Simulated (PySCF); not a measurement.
F₂GaH₄NO, neutral, multiplicity 1. Atoms are numbered in the order given.

```xyz
9

Ga     0.0057    -0.1918     0.0000
F      0.9342    -0.4695    -1.4751
F      0.9342    -0.4695     1.4751
O     -1.7617    -0.4757     0.0000
H     -2.0332    -1.3975     0.0000
N     -0.0795     1.8555     0.0000
H      0.3766     2.2362     0.8298
H      0.3766     2.2362    -0.8298
H     -1.0606     2.1391     0.0000
```

Geometry optimised at PBE0-D3(BJ)/def2-SVP. The structure was generated by enumeration; whether it is a known compound was not checked. The values are those of a single conformer.

Calculation: PySCF with PBE/pcSseg-1.

GIAO shieldings, no solvent; atoms alike by connectivity are averaged. δ = σ(ref) − σ: ¹⁹F against CFCl3 (σ = 133.6 ppm); ¹⁷O against H2O (σ = 334.3 ppm); ¹H against TMS (σ = 31.49 ppm); ¹⁵N against NH3 (σ = 267.0 ppm), references at their B3LYP-D3(BJ)/def2-TZVP geometries, non-relativistic.

### Question
Estimate the chemical shifts. (The exact figures need the calculation; the answer reports its results.)

### Answer

```
nucleus       atoms  count  δ (ppm)
-------  ----------  -----  -------
¹⁹F          F2, F3      2   -218.0
¹⁷O              O4      1     19.6
¹H       H7, H8, H9      3     2.22
¹H               H5      1     0.65
¹⁵N              N6      1     37.5
```
